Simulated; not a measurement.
`c1csc(-c2cnc(-c3cnc(-c4cnc(-c5cnc(-c6cnc(-c7cnc(-c8cnc(-c9cnc(-c%10cncs%10)s9)s8)s7)s6)s5)s4)s3)s2)n1` with charge +1. The state is a doublet with charge 1. Geometry PBE-D4/def2-SVP, that of the neutral singlet; atoms count from 1.

Cartesian coordinates in Å:
```
C 16.721 1.140 0.851
C 16.309 2.397 1.259
S 14.583 2.484 1.239
C 14.539 0.806 0.678
C 13.299 0.111 0.411
C 13.159 -1.205 -0.034
N 11.890 -1.646 -0.216
C 11.003 -0.708 0.073
C 9.578 -0.885 -0.026
C 8.526 -0.005 0.240
N 7.275 -0.484 0.045
C 7.305 -1.742 -0.376
C 6.130 -2.518 -0.670
C 6.005 -3.839 -1.115
N 4.748 -4.297 -1.305
C 3.850 -3.362 -1.018
C 2.431 -3.585 -1.133
C 1.811 -4.770 -1.547
N 0.460 -4.762 -1.583
C -0.031 -3.590 -1.205
C -1.440 -3.302 -1.149
C -2.478 -4.185 -1.475
N -3.735 -3.705 -1.351
C -3.739 -2.449 -0.929
C -4.939 -1.686 -0.707
C -6.254 -2.131 -0.894
N -7.232 -1.237 -0.621
C -6.737 -0.077 -0.218
C -7.533 1.063 0.143
C -7.153 2.336 0.581
N -8.153 3.207 0.846
C -9.340 2.654 0.626
C -10.583 3.356 0.828
C -10.732 4.675 1.269
N -12.000 5.130 1.386
C -12.883 4.204 1.048
C -14.312 4.409 1.077
C -14.978 5.578 1.452
N -16.339 5.531 1.398
C -16.753 4.357 0.990
S -15.487 3.198 0.635
S -12.160 2.666 0.549
S -9.276 0.980 0.066
S -4.965 -0.032 -0.153
S -2.122 -1.774 -0.656
S 1.206 -2.397 -0.770
S 4.537 -1.826 -0.484
S 8.929 -2.416 -0.557
S 11.718 0.823 0.605
N 15.731 0.259 0.529
H 17.773 0.829 0.777
H 16.918 3.256 1.563
H 14.021 -1.858 -0.228
H 8.669 1.029 0.591
H 6.864 -4.500 -1.312
H 2.384 -5.664 -1.830
H -2.291 -5.213 -1.815
H -6.489 -3.146 -1.241
H -6.106 2.648 0.715
H -9.872 5.316 1.510
H -14.451 6.486 1.774
H -17.808 4.071 0.864
```

Single mean-field runs in def2-SVP are fitted with def2-universal-jkfit.

(1) Estimate the Mulliken populations of the heavy atoms from the PBE0/def2-SVP orbitals of the program.

(2) Where does the spin sit?

(3) And the Mayer bond orders between bonded heavy atoms (over 0.3, the first 40 of 59)?

## Answers

(1) 
| atom | charge (e) | spin (α − β) |
| --- | --- | --- |
| C1 | 0.09 | -0.01 |
| C2 | -0.11 | 0.05 |
| S3 | 0.15 | 0.01 |
| C4 | -0.08 | -0.02 |
| C5 | -0.09 | 0.07 |
| C6 | 0.13 | 0.01 |
| N7 | -0.16 | 0.03 |
| C8 | -0.04 | -0.01 |
| C9 | -0.11 | 0.07 |
| C10 | 0.11 | 0.03 |
| N11 | -0.16 | 0.03 |
| C12 | -0.04 | -0.01 |
| C13 | -0.12 | 0.08 |
| C14 | 0.11 | 0.03 |
| N15 | -0.16 | 0.04 |
| C16 | -0.04 | 0.00 |
| C17 | -0.12 | 0.08 |
| C18 | 0.15 | 0.04 |
| N19 | -0.15 | 0.02 |
| C20 | -0.03 | 0.01 |
| C21 | -0.12 | 0.06 |
| C22 | 0.15 | 0.05 |
| N23 | -0.15 | 0.02 |
| C24 | -0.03 | 0.02 |
| C25 | -0.12 | 0.04 |
| C26 | 0.15 | 0.06 |
| N27 | -0.15 | 0.01 |
| C28 | -0.02 | 0.03 |
| C29 | -0.13 | 0.03 |
| C30 | 0.12 | 0.05 |
| N31 | -0.16 | 0.01 |
| C32 | -0.03 | 0.03 |
| C33 | -0.13 | 0.01 |
| C34 | 0.15 | 0.05 |
| N35 | -0.15 | -0.01 |
| C36 | -0.01 | 0.04 |
| C37 | -0.17 | -0.01 |
| C38 | 0.14 | 0.04 |
| N39 | -0.16 | -0.01 |
| C40 | 0.03 | 0.03 |
| S41 | 0.13 | -0.01 |
| S42 | 0.17 | -0.01 |
| S43 | 0.23 | -0.02 |
| S44 | 0.16 | -0.02 |
| S45 | 0.17 | -0.02 |
| S46 | 0.18 | -0.02 |
| S47 | 0.23 | -0.01 |
| S48 | 0.23 | -0.01 |
| S49 | 0.17 | 0.00 |
| N50 | -0.16 | 0.03 |
Mulliken values and Mayer orders depend strongly on the basis.

(2) Summed by element: C 0.97, S -0.10, N 0.16, H -0.02, of 1 unpaired in all. Largest on single atoms: C13 0.08, C17 0.08, C9 0.07.

(3) C1–C2 1.51 (1.38 Å); C1–N50 1.34 (1.36 Å); C2–S3 1.19 (1.73 Å); S3–C4 1.12 (1.77 Å); C4–C5 1.14 (1.45 Å); C4–N50 1.67 (1.32 Å); C5–C6 1.43 (1.40 Å); C5–S49 1.16 (1.74 Å); C6–N7 1.39 (1.36 Å); N7–C8 1.62 (1.32 Å); C8–C9 1.19 (1.44 Å); C8–S49 1.09 (1.77 Å); C9–C10 1.40 (1.40 Å); C9–S48 1.16 (1.75 Å); C10–N11 1.42 (1.35 Å); N11–C12 1.59 (1.33 Å); C12–C13 1.20 (1.44 Å); C12–S48 1.11 (1.77 Å); C13–C14 1.38 (1.40 Å); C13–S47 1.15 (1.75 Å); C14–N15 1.44 (1.35 Å); N15–C16 1.58 (1.33 Å); C16–C17 1.19 (1.44 Å); C16–S47 1.11 (1.77 Å); C17–C18 1.38 (1.40 Å); C17–S46 1.14 (1.74 Å); C18–N19 1.42 (1.35 Å); N19–C20 1.59 (1.33 Å); C20–C21 1.20 (1.44 Å); C20–S46 1.09 (1.77 Å); C21–C22 1.38 (1.40 Å); C21–S45 1.13 (1.74 Å); C22–N23 1.42 (1.35 Å); N23–C24 1.59 (1.33 Å); C24–C25 1.20 (1.44 Å); C24–S45 1.10 (1.77 Å); C25–C26 1.39 (1.40 Å); C25–S44 1.13 (1.75 Å); C26–N27 1.41 (1.35 Å); N27–C28 1.60 (1.32 Å).
